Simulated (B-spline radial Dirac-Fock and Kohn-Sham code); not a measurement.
## How the binding energies of At³⁵⁺ add up

System: astatine as At³⁵⁺ in the configuration [Kr] 4d10 4f4; nuclear rms radius 5.5391 fm (A = 210).

Input of the calculation (task.json; shells as n, l, electrons):

```json
{"items": [{
  "Z": 85,
  "q": 35,
  "cfg": [[1, 0, 2], [2, 0, 2], [2, 1, 6], [3, 0, 2], [3, 1, 6], [3, 2, 10], [4, 0, 2], [4, 1, 6], [4, 2, 10], [4, 3, 4]],
  "A": 210,
  "rrms": 5.5391,
  "do": ["binding"]
}]}
```

Command: `python xray_run.py task.json out`

Calculated with an atomic code on a B-spline grid, using multi-electron Dirac-Fock with separately optimised hole states, Breit and Lamb-shift corrections added in first order. Correlation energy is missing from these numbers. Energies are counted from the vacuum level.

All terms are in eV, carry their sign (relaxation lowers the binding energy) and add up to the binding energy; ⟨r⟩ is the mean radius of the orbital in the initial state.

```csv
subshell,−ε (Koopmans),relaxation,Breit,self-energy,vacuum polarisation,binding energy,⟨r⟩ (bohr)
K (1s),97719.8,-74.62,-365.61,-249.57,55.88,97085.9,0.015
L1 (2s),18964.2,-35.85,-44.20,-38.76,8.26,18853.7,0.064
L2 (2p1/2),18257.7,-41.04,-72.70,-2.05,0.70,18142.6,0.052
L3 (2p3/2),15654.6,-36.41,-41.44,-3.37,-0.26,15573.1,0.061
M1 (3s),5697.9,-12.96,-8.92,-9.15,1.92,5668.8,0.164
M2 (3p1/2),5381.3,-14.11,-14.77,-0.71,0.18,5351.9,0.155
M3 (3p3/2),4781.9,-12.22,-8.02,-0.90,-0.08,4760.7,0.172
M4 (3d3/2),4275.0,-14.88,-6.67,0.60,-0.08,4253.9,0.149
M5 (3d5/2),4150.2,-14.19,-4.49,0.27,-0.08,4131.7,0.154
N1 (4s),2281.0,-2.47,-2.49,-2.64,0.55,2274.0,0.348
N2 (4p1/2),2139.3,-2.59,-4.02,-0.20,0.05,2132.5,0.345
N3 (4p3/2),1968.0,-2.12,-2.10,-0.25,-0.02,1963.5,0.372
N4 (4d3/2),1737.7,-2.33,-1.60,0.16,-0.02,1733.9,0.365
N5 (4d5/2),1703.6,-2.16,-1.01,0.07,-0.02,1700.4,0.373
"N6,7 (4f)",1429.4,-2.57,-0.15,0.11,-0.02,1426.8,0.352
```

For the deepest level, K (1s), the Breit terms make up -0.377 % of the binding energy, QED -0.200 % and orbital relaxation -0.077 %.

Spin-orbit splittings: 2p 2569.5 eV, 3p 591.2 eV, 3d 122.3 eV, 4p 169.0 eV, 4d 33.43 eV.

Going to the tabulated ground configuration of the next ion removes an electron from N6,7 (4f), computed at 1426.8 eV. NIST lists 1450 ± 70 eV as the ionisation energy of this species (theoretical), +23.24 eV from the computed value, within the stated uncertainty.
